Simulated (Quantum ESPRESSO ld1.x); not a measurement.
The numbers below are computed, except where a source is named.
Question: The aim is the mendelevium ion Md2+ in [Rn] 5f13. This ld1.x (Quantum ESPRESSO 7.5) run was made with `OMP_NUM_THREADS=1 ld1.x < ld1.in > ld1.out`. Can the result be used? Name any fault.

```
 &input
    zed=101.0,
    iswitch=1,
    rel=2,
    lsd=2,
    dft='PBESOL',
    config='[Rn] 5f13',
    lsmall=.true.,
    prefix='ld1',
    max_out_wfc=37,
    file_charge='ld1.rho',
 /
```

Output (excerpt):

```
     Program LD1 v.7.5 starts

 %%%%%%%%%%%%%%%%%%%%%%%%%%%%%%%%%%%%%%%%%%%%%%%%%%%%%%%%%%%%%%%%%%%%%%%%%%%%%%
     Error in routine ld1_readin (1):
     lsd not correct
 %%%%%%%%%%%%%%%%%%%%%%%%%%%%%%%%%%%%%%%%%%%%%%%%%%%%%%%%%%%%%%%%%%%%%%%%%%%%%%

     stopping ...
```

Answer: No (refused). The line at issue: lsd=2. The program stops in ld1_readin with "lsd not correct": lsd takes 0 or 1. The sound input gives -35848.97 hartree.
